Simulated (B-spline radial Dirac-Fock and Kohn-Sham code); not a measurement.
## X-ray scattering factor of No⁸¹⁺

System: nobelium as No⁸¹⁺ in the configuration [Ar] 3d3.

Method: relativistic Hartree-Fock (Dirac-Fock) wave functions, averaged over the configuration. Computed with a radial B-spline solver. f₀ is the Fourier transform of the spherical electron density, S the Waller-Hartree incoherent function, and s = sin θ/λ. The electron scattering factor follows from the Mott-Bethe formula f_e = 0.023934 Å⁻¹·(Z − f₀)/s².

| s (Å⁻¹) | f₀ | S | f_e (Å) |
| --- | --- | --- | --- |
| 0 | 21.000 | 0.000 | – |
| 0.08 | 20.990 | 0.010 | 302.951 |
| 0.1 | 20.985 | 0.015 | 193.902 |
| 0.12 | 20.978 | 0.022 | 134.665 |
| 0.15 | 20.966 | 0.035 | 86.199 |
| 0.19 | 20.945 | 0.055 | 53.739 |
| 0.23 | 20.920 | 0.081 | 36.684 |
| 0.28 | 20.881 | 0.120 | 24.764 |
| 0.34 | 20.825 | 0.176 | 16.807 |
| 0.42 | 20.734 | 0.268 | 11.026 |
| 0.51 | 20.610 | 0.392 | 7.489 |
| 0.63 | 20.409 | 0.592 | 4.920 |
| 0.77 | 20.126 | 0.870 | 3.305 |
| 0.94 | 19.718 | 1.267 | 2.229 |
| 1.15 | 19.125 | 1.834 | 1.500 |
| 1.41 | 18.277 | 2.625 | 1.008 |
| 1.73 | 17.105 | 3.682 | 0.679 |
| 2.12 | 15.569 | 5.014 | 0.460 |
| 2.59 | 13.699 | 6.575 | 0.315 |
| 3.18 | 11.529 | 8.351 | 0.214 |
| 3.89 | 9.396 | 10.151 | 0.146 |
| 4.77 | 7.556 | 11.907 | 0.099 |
| 5.84 | 6.229 | 13.497 | 0.067 |

f₀ starts at the number of electrons, 21, and has fallen to half at s ≈ 3.52 Å⁻¹. The sum of ⟨r²⟩ over the electrons is 0.2064 bohr². For an ion f_e diverges as s goes to zero, because of the net charge.
